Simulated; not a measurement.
Pm IV, configuration [Xe] 4f2 6s2 (not the ground configuration).

Method: scalar-relativistic Kohn-Sham, LDA (Slater exchange, Perdew-Zunger correlation), spin-polarised, spherical densities, point nucleus; open shells are filled with parallel spins first (spin-orbit coupling, left out, can overturn this in heavy ions); computed with a radial shooting solver on a logarithmic mesh with Libxc functionals.

Energy parts (eV):
total: -272405.89
kinetic: 290518.87
electron-nucleus: -659512.88
Hartree: 102556.04
exchange-correlation: -5967.91

Orbitals (lengths in bohr, moments of r in powers of bohr; <r^-3> diverges for s and p1/2; r(90%) holds 90 % of the orbital's charge):
| orbital | occ. | eigenvalue (eV) | r(90%) | <r^-3> |
|---|---|---|---|---|
| 1s up | 1 | -45033.96 | 0.0419 | - |
| 1s down | 1 | -45033.96 | 0.0419 | - |
| 2s up | 1 | -7370.431 | 0.153 | - |
| 2s down | 1 | -7370.403 | 0.153 | - |
| 2p up | 3 | -6590.629 | 0.142 | 9566 |
| 2p down | 3 | -6590.609 | 0.142 | 9566 |
| 3s up | 1 | -1654.165 | 0.383 | - |
| 3s down | 1 | -1653.366 | 0.383 | - |
| 3p up | 3 | -1409.333 | 0.388 | 1960 |
| 3p down | 3 | -1408.541 | 0.388 | 1962 |
| 3d up | 5 | -1072.727 | 0.369 | 266.9 |
| 3d down | 5 | -1072.104 | 0.369 | 267.2 |
| 4s up | 1 | -373.9428 | 0.846 | - |
| 4s down | 1 | -372.1032 | 0.846 | - |
| 4p up | 3 | -292.8688 | 0.903 | 441.8 |
| 4p down | 3 | -291.0513 | 0.904 | 441.5 |
| 4d up | 5 | -178.1446 | 1.01 | 50.70 |
| 4d down | 5 | -176.3733 | 1.01 | 50.61 |
| 4f up | 2 | -53.8098 | 1.35 | 7.321 |
| 4f down | 0 | -52.1856 | 1.36 | 7.258 |
| 5s up | 1 | -83.5975 | 1.91 | - |
| 5s down | 1 | -82.7538 | 1.92 | - |
| 5p up | 3 | -61.3045 | 2.17 | 78.03 |
| 5p down | 3 | -60.6566 | 2.18 | 76.71 |
| 6s up | 1 | -26.4928 | 4.16 | - |
| 6s down | 1 | -26.3627 | 4.18 | - |

The highest occupied level is 6s down at -26.363 eV. The configuration is held as typed, so some empty levels lie below it. Summed over all electrons, <r^2> = 50.72 bohr^2, which gives a Langevin (diamagnetic) susceptibility term of -40.2 x 10^-6 cm^3/mol. Spin moment in Bohr magnetons: 2. The density falls to 0.001 e/bohr^3 at r = 4.37 bohr.

Timing: the calculation behind this took 0.14 s on one thread (processor not recorded).
